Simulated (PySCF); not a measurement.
Compound: Mo(H2S)(CO)5, C5H2MoO5S (singlet state).
Bonds: Mo1–S2, Mo1–C5, Mo1–C7, Mo1–C9, Mo1–C11, Mo1–C13, C5–O6, C7–O8, C9–O10, C11–O12, C13–O14. Hydrogens: H3, H4 on S2.

Method used: PBE0-D3(BJ)/def2-SVP geometry optimisation, gas phase, def2 core potentials past Kr (PySCF).

(1) How far are the bound atoms from Mo1?

(2) List the angles at Mo1.

(3) What is the shape at Mo1?

(4) What are the other bond lengths?

(5) Give some angles away from the centre.

Answers

(1) 6 atoms: C5 1.977 Å, C9 2.041 Å, C13 2.043 Å, C11 2.044 Å, C7 2.047 Å, S2 2.593 Å. The nearest atom not counted as bound is O6, at 3.13 Å.

(2) 
| angle | degrees | distance of the outer atoms (Å) |
| --- | --- | --- |
| C7–Mo1–C9 | 179.0 | 4.09 |
| C11–Mo1–C13 | 178.7 | 4.09 |
| S2–Mo1–C5 | 178.5 | 4.57 |
| S2–Mo1–C9 | 91.7 | 3.35 |
| S2–Mo1–C13 | 90.8 | 3.33 |
| S2–Mo1–C11 | 90.4 | 3.31 |
| C9–Mo1–C11 | 90.1 | 2.89 |
| C9–Mo1–C13 | 90.0 | 2.89 |
| C7–Mo1–C13 | 90.0 | 2.89 |
| C7–Mo1–C11 | 89.9 | 2.89 |
| C5–Mo1–C9 | 89.7 | 2.83 |
| C5–Mo1–C11 | 89.4 | 2.83 |
| C5–Mo1–C13 | 89.4 | 2.83 |
| C5–Mo1–C7 | 89.3 | 2.83 |
| S2–Mo1–C7 | 89.3 | 3.28 |

(3) Octahedral: the three widest angles are 179.0°, 178.7° and 178.5°, the others run from 89.3° to 91.7°. The Mo–C distances aren't all alike: 1.977 to 2.047 Å.

(4) C5–O6 1.149 Å; C7–O8 and 3 like bonds 1.145 Å. (A selection.)

(5) Mo1–C5–O6 179.7°, Mo1–C7–O8 177.9°, Mo1–C9–O10 179.0°.

Point group: near Cs, missed by 0.16 Å at most; the miss may be what the optimiser left on a soft mode. Charge 0, singlet. No PBE0-D3(BJ)/def2-SVP frequencies stand behind this structure, so it isn't proved a minimum.

Run time: the PBE0-D3(BJ)/def2-SVP geometry optimisation behind this (14 atoms in its input) needed 4.1 min of wall time on one thread of Arm Neoverse V2, with a peak memory of 0.98 GiB. The host was shared with other jobs, which can slow a run.
